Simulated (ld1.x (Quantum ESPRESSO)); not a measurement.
**Plane-wave convergence, ultrasoft potential for einsteinium**

Es (Z = 99), ultrasoft, made with ld1.x (Quantum ESPRESSO) 7.5 (PW91, scalar-relativistic). Core [Xe] 4f14 5d10, reference 5f10 6s2 6p6 6d0 7s0 7p0 (charge +3). Waves: 6s (bound): rcut 1.65, rcutus 2.05 bohr; 7s (bound, empty): rcut 1.65, rcutus 2.05 bohr; 6p (bound): rcut 2.85, rcutus 3.10 bohr; 7p (bound, empty): rcut 2.85, rcutus 3.10 bohr; 6d (bound, empty): rcut 1.55, rcutus 2.15 bohr; 6d channel at 1.5 Ry: rcut 1.55, rcutus 2.15 bohr; 5f (bound): rcut 0.85, rcutus 1.00 bohr; 5f channel at 2.05 Ry: rcut 0.85, rcutus 1.00 bohr. Local part: all-electron potential smoothed inside 2.30 bohr (lloc = -1). Core correction: Bessel-smoothed model core inside 0.85 bohr. Augmentation charge: PSQ, inside the norm-conserving radii.

The pseudo-atom Hamiltonian at the reference potential is diagonalised in spherical Bessel functions j_l(qr) that vanish at 20 bohr, with q² up to the cutoff. All-electron valence levels (Ry): 6s -6.4132, 7s -1.7975, 6p -3.8469, 7p -1.2651, 6d -1.7326, 5f -2.4948.

Problem. How do the lowest levels (Ry) of each channel move with the cutoff, and are there ghosts?

Solution.

```json
{"cutoff (Ry)": "8", "s #1": "-6.3737", "s #2": "-1.7552", "p #1": "-3.8455", "p #2": "-1.2649", "d #1": "-1.6516", "d #2": "-0.7009", "f #1": "-0.7339", "Σ f·Δε (mRy)": "17698.5"}
{"cutoff (Ry)": "18", "s #1": "-6.4129", "s #2": "-1.7949", "p #1": "-3.8469", "p #2": "-1.2651", "d #1": "-1.7307", "d #2": "-0.7264", "f #1": "-0.8258", "Σ f·Δε (mRy)": "16691.9"}
{"cutoff (Ry)": "35", "s #1": "-6.4132", "s #2": "-1.7974", "p #1": "-3.8469", "p #2": "-1.2651", "d #1": "-1.7326", "d #2": "-0.7270", "f #1": "-1.0491", "Σ f·Δε (mRy)": "14458.7"}
{"cutoff (Ry)": "55", "s #1": "-6.4133", "s #2": "-1.7975", "p #1": "-3.8469", "p #2": "-1.2651", "d #1": "-1.7326", "d #2": "-0.7270", "f #1": "-1.5154", "Σ f·Δε (mRy)": "9794.9"}
{"cutoff (Ry)": "90", "s #1": "-6.4133", "s #2": "-1.7975", "p #1": "-3.8469", "p #2": "-1.2651", "d #1": "-1.7327", "d #2": "-0.7270", "f #1": "-2.3362", "Σ f·Δε (mRy)": "1587.0"}
{"cutoff (Ry)": "140", "s #1": "-6.4133", "s #2": "-1.7975", "p #1": "-3.8469", "p #2": "-1.2651", "d #1": "-1.7327", "d #2": "-0.7270", "f #1": "-2.4926", "Σ f·Δε (mRy)": "22.8"}
{"cutoff (Ry)": "230", "s #1": "-6.4133", "s #2": "-1.7975", "p #1": "-3.8469", "p #2": "-1.2651", "d #1": "-1.7327", "d #2": "-0.7270", "f #1": "-2.4947", "Σ f·Δε (mRy)": "2.1"}
{"cutoff (Ry)": "400", "s #1": "-6.4133", "s #2": "-1.7975", "p #1": "-3.8469", "p #2": "-1.2651", "d #1": "-1.7327", "d #2": "-0.7270", "f #1": "-2.4949", "Σ f·Δε (mRy)": "0.0"}
```

Result: no extra level below or beside the all-electron valence levels (s, p, d, f tested); 10 mRy is reached at 200 Ry and 1 mRy at over 300 Ry.

Test run stopped at test 5 of 7 (negative rho).

The run behind this took 3.8 s of wall time on one thread (processor not recorded).
